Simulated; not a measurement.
Question: Th2+, 88 electrons, occupied as [Rn] 5f1 6d1. All-electron calculation, scalar-relativistic Kohn-Sham, LDA (Slater exchange, Perdew-Zunger correlation), spin-polarised, spherical densities, point nucleus; open shells are filled with parallel spins first (spin-orbit coupling, left out, can overturn this in heavy ions). Program: a radial shooting solver on a logarithmic mesh with Libxc functionals. Some entries of the table are withheld. Estimate them.

| orbital | occ. | eigenvalue (eV) | <r^2> (bohr^2) |
|---|---|---|---|
| 1s down | 1 | -109990.3 | 0.0002782 |
| 1s up | 1 | -109990.3 | 0.0002782 |
| 2s up | 1 | -20404.10 | 0.004171 |
| 2s down | 1 | -20404.09 | 0.004171 |
| 2p up | 3 | -17074.76 | 0.003691 |
| 2p down | 3 | -17074.74 | 0.003691 |
| 3s up | 1 | -5119.732 | 0.02673 |
| 3s down | 1 | -5119.661 | 0.02673 |
| 3p up | 3 | -4190.766 | 0.02845 |
| 3p down | 3 | -4190.693 | 0.02845 |
| 3d up | 5 | -3358.555 | 0.02365 |
| 3d down | 5 | -3358.492 | 0.02365 |
| 4s up | 1 | -1292.638 | 0.1242 |
| 4s down | 1 | -1292.576 | 0.1242 |
| 4p up | 3 | -989.0126 | 0.1445 |
| 4p down | 3 | -988.9548 | 0.1445 |
| 4d up | 5 | -674.7721 | 0.1583 |
| 4d down | 5 | -674.7087 | 0.1583 |
| 4f up | 7 | -338.0600 | 0.1611 |
| 4f down | 7 | -337.9753 | 0.1611 |
| 5s up | 1 | -291.8736 | 0.5433 |
| 5s down | 1 | -291.5997 | 0.5429 |
| 5p up | 3 | -199.1859 | 0.6931 |
| 5p down | 3 | -198.8362 | 0.6924 |
| 5d up | 5 | -99.8975 | 0.9895 |
| 5d down | 5 | -99.4495 | 0.9875 |
| 6s up | 1 | -56.5742 | 2.674 |
| 6s down | 1 | -55.8958 | 2.667 |
| 6p up | 3 | -34.4906 | 4.044 |
| 6p down | 3 | -33.7491 | 4.033 |
| 7s up | 0 | -14.8255 | 14.36 |
| 6d up | 1 | (1) | 9.220 |
| 5f up | 1 | -14.2332 | 3.394 |
| 7s down | 0 | -14.1531 | 14.74 |
| 5f down | 0 | -13.5668 | 3.370 |
| 6d down | 0 | (2) | 9.393 |
| 7p up | 0 | -10.0678 | (3) |
| 7p down | 0 | -9.5845 | (4) |
| 7d up | 0 | -5.3799 | 51.59 |
| 7d down | 0 | -5.2024 | 54.81 |
| 6f up | 0 | -4.3544 | (5) |
| 6f down | 0 | -4.1540 | (6) |

Answer: 
(1) 6d up eigenvalue (eV): -14.2765
(2) 6d down eigenvalue (eV): -13.5166
(3) 7p up <r^2> (bohr^2): 22.67
(4) 7p down <r^2> (bohr^2): 23.77
(5) 6f up <r^2> (bohr^2): 50.37
(6) 6f down <r^2> (bohr^2): 56.09

Time and hardware: the calculation behind this took 0.48 s of wall time on one thread (processor not recorded).
